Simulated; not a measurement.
Polarisabilities and homonuclear dispersion coefficients (atomic units). Code: a radial shooting solver on a logarithmic mesh with Libxc functionals. Model: scalar-relativistic Kohn-Sham, LB94 model potential, spin-unpolarised, spherical densities, finite nucleus; Fermi nuclear charge, rms radius of each element as measured or else 0.836 A^(1/3) + 0.57 fm. Response by self-consistent Sternheimer equations with the Hartree and adiabatic LDA kernel, the relativistic mass of each level held fixed and spin-orbit coupling left out. For heavy and open-shell atoms this level of theory can miss by tens of per cent. "Uncoupled" leaves out the induced potential. Quadrupole and octupole values are given only where no p, d or f shell is open.

species,configuration,alpha1 (bohr^3),"alpha1, uncoupled",alpha2 (bohr^5),alpha3 (bohr^7),C6,C8,recommended alpha1
Es,[Rn] 5f11 7s2,83.07,147.6,-,-,1049,-,118 +/- 20
He+,1s1,0.3347,0.3393,0.3264,0.7925,0.1303,0.7222,-
Ru+,[Kr] 4d7,13.95,21.72,-,-,88.30,-,-
Lu,[Xe] 4f14 5d1 6s2,87.48,164.3,-,-,1047,-,137 +/- 7
Rf+,[Rn] 5f14 6d1 7s2,36.46,64.66,-,-,363.1,-,-
Cl,[Ne] 3s2 3p5,14.96,22.79,-,-,94.54,-,14.6 +/- 0.1

Recommended values: Schwerdtfeger and Nagle, table of static dipole polarisabilities (2023 update), measured or computed.

Beside tabulated values, note that spin-unpolarised runs miss the spin-polarisation part of the exchange energy of open shells.

Time and hardware: 6 timed runs behind this needed 0.04 to 0.95 s of wall time each (median 0.56 s), on one thread (processor not recorded).
